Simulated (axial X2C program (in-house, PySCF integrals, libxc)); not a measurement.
Spin–orbit effects down a group: molecules with Ta, HF

All values come from calculations with an in-house relativistic program for diatomic molecules, spin-free (one-electron X2C) or two-component (2c: spin–orbit coupling with atomic mean-field Coulomb and Gaunt terms, which also bring small scalar terms), in Dyall basis sets with cores contracted in-house; open shells are unrestricted.

Basis sets: At dyall-cv3z, Br dyall-v3z, Cl dyall-av3z, Ta dyall-cv3z, Ta dyall-v3z.

| molecule | spin-free state | Re (Å) | ωe (cm⁻¹) | De (eV) | 2c state | Re 2c (Å) | ωe 2c (cm⁻¹) | De 2c (eV) |
| --- | --- | --- | --- | --- | --- | --- | --- | --- |
| TaCl | M_S = 2, Λ = 1 | 2.352 | 352.5 | 3.52 | Ω = 1 | 2.349 | 352.6 | n/a |
| TaBr | M_S = 2, Λ = 1 | 2.508 | 235.4 | 3.05 | Ω = 1 | 2.506 | 235.5 | n/a |
| TaAt | M_S = 2, Λ = 1 | 2.822 | 149.5 | 2.12 | Ω = 1 | 2.830 | 146.3 | n/a |

Work out the shifts from the spin-free to the two-component result.



```csv
molecule,2c state,ΔRe (Å),Δωe (cm⁻¹),ΔDe (eV)
TaCl,Ω = 1,-0.003,0.1,n/a
TaBr,Ω = 1,-0.002,0.1,n/a
TaAt,Ω = 1,0.008,-3.2,n/a
```

Shifts of one unit in the last digit are rounding.

Each entry is the lowest single determinant of a limited PBE0 search at one distance. De goes to single-determinant-based atoms at the same level (for ions the charge split of lowest energy) and is withheld (n/a) where an atom does not fit its ground term or J level. Main or longest-lived isotopes. One determinant is a doubtful description, or other states lie close, for TaCl, TaBr, TaAt; these need not be ground states, and all values refer to the states named. Some open-shell Ω = 0 determinants are out of reach, so the Ω given for TaCl, TaBr, TaAt need not be the lowest component. With several unpaired electrons the Ω given is that of one determinant, not necessarily of the lowest component.

Cost: 6 timed runs behind this (inputs of 2 atoms) took 6.4 to 42 s of wall time each (median 21 s), on 1 to 2 threads of Arm Neoverse N1 or Arm Neoverse V1. The hosts were shared, so the times are rough.
